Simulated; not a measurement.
The mean radii <r> (bohr) of the occupied orbitals of an atom or ion are listed with their occupations. Calculated with a radial shooting solver on a logarithmic mesh with Libxc functionals: Dirac Kohn-Sham, PBE, spin-unpolarised, spherical densities, finite nucleus; Fermi nuclear charge, rms radius of each element as measured or else 0.836 A^(1/3) + 0.57 fm.

| orbital | occ. | <r> |
|---|---|---|
| 1s1/2 | 2 | 0.01505 |
| 2s1/2 | 2 | 0.06253 |
| 2p1/2 | 2 | 0.05103 |
| 2p3/2 | 4 | 0.06045 |
| 3s1/2 | 2 | 0.1626 |
| 3p1/2 | 2 | 0.1532 |
| 3p3/2 | 4 | 0.1703 |
| 3d3/2 | 4 | 0.1475 |
| 3d5/2 | 6 | 0.1526 |
| 4s1/2 | 2 | 0.3565 |
| 4p1/2 | 2 | 0.3563 |
| 4p3/2 | 4 | 0.3915 |
| 4d3/2 | 4 | 0.3924 |
| 4d5/2 | 6 | 0.4033 |
| 4f5/2 | 6 | 0.4044 |
| 4f7/2 | 8 | 0.4101 |
| 5s1/2 | 2 | 0.7698 |
| 5p1/2 | 2 | 0.8114 |
| 5p3/2 | 4 | 0.8953 |
| 5d3/2 | 4 | 1.055 |
| 5d5/2 | 6 | 1.089 |
| 6s1/2 | 2 | 1.814 |
| 6p1/2 | 2 | 2.083 |
| 6p3/2 | 2 | 2.327 |

Name the element and its charge. Open shells, if any, fill j = l - 1/2 first.

Answer. Z = 86, radon, charge +2: Rn2+ in [Hg] 6p4. The 1s radius gives Z: for a bare nucleus <r> = (2 gamma + 1)/(2Z) with gamma = sqrt(1 - (Z/c)^2), 0.01487 bohr for Z = 86, and screening makes it slightly larger (0.01505 here). The occupations add up to 84, and the charge is Z minus that.

Cost: the calculation behind this took 0.18 s (wall time) on one thread (processor not recorded).
